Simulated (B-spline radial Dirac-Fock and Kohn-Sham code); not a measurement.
# Photoelectron lines of Np at Cu Kα (8047.8 eV)

System: the free neptunium atom in the configuration [Rn] 5f4 6d1 7s2.

These are calculated numbers from a radial B-spline solver; the model is independent-particle photoionisation in a Dirac-Hartree-Slater potential with a Latter tail, all multipoles, thresholds from Dirac-Fock ΔSCF. The asymmetry parameter β is from the dipole term alone. Kinetic energies are from the vacuum level. Open shells are spread statistically over j, without multiplet splitting.

The last column is dσ/dΩ = σ/(4π) · [1 + β P₂(cos θ)] at θ = 90° from the polarisation vector of linearly polarised light.

```tsv
subshell	electrons	binding (eV)	kinetic (eV)	σ (kb)	β	dσ/dΩ (kb/sr)
M1 (3s)	2	5754.1	2293.7	7.41	1.77	0.0677
M2 (3p1/2)	2	5378.2	2669.6	11.1	1.49	0.225
M3 (3p3/2)	4	4448.0	3599.8	23.6	1.58	0.398
M4 (3d3/2)	4	3858.1	4189.7	22.5	1.28	0.645
M5 (3d5/2)	6	3672.9	4374.9	29.1	1.25	0.874
N1 (4s)	2	1514.2	6533.6	2.46	1.81	0.0183
N2 (4p1/2)	2	1343.7	6704.1	3.21	1.68	0.0409
N3 (4p3/2)	4	1097.8	6950.0	6.15	1.74	0.0625
N4 (4d3/2)	4	826.0	7221.8	4.64	1.41	0.108
N5 (4d5/2)	6	780.9	7266.9	5.99	1.29	0.170
N6 (4f5/2)	6	421.5	7626.3	1.09	0.91	0.0470
N7 (4f7/2)	8	410.1	7637.7	1.31	0.87	0.0589
O1 (5s)	2	349.3	7698.5	0.668	1.82	0.00475
O2 (5p1/2)	2	280.5	7767.3	0.798	1.70	0.00951
O3 (5p3/2)	4	222.4	7825.4	1.47	1.77	0.0135
O4 (5d3/2)	4	118.6	7929.2	0.899	1.43	0.0205
O5 (5d5/2)	6	109.9	7937.9	1.15	1.29	0.0327
O6 (5f5/2)	1.71	7.44	8040.4	0.0319	0.90	0.00139
O7 (5f7/2)	2.29	6.54	8041.3	0.0376	0.86	0.00170
P1 (6s)	2	57.48	7990.3	0.139	1.82	0.000983
P2 (6p1/2)	2	35.42	8012.4	0.142	1.71	0.00166
P3 (6p3/2)	4	25.53	8022.3	0.237	1.77	0.00212
P4 (6d3/2)	0.4	4.66	8043.1	0.00679	1.43	0.000154
P5 (6d5/2)	0.6	4.39	8043.4	0.00807	1.28	0.000230
Q1 (7s)	2	5.33	8042.5	0.0161	1.82	0.000114
```

Branching ratios of the spin-orbit partners (statistical value in brackets): 3p 2.12 (2.00), 3d 1.30 (1.50), 4p 1.91 (2.00), 4d 1.29 (1.50), 4f 1.21 (1.33), 5p 1.84 (2.00), 5d 1.28 (1.50), 5f 1.18 (1.33), 6p 1.67 (2.00), 6d 1.19 (1.50).
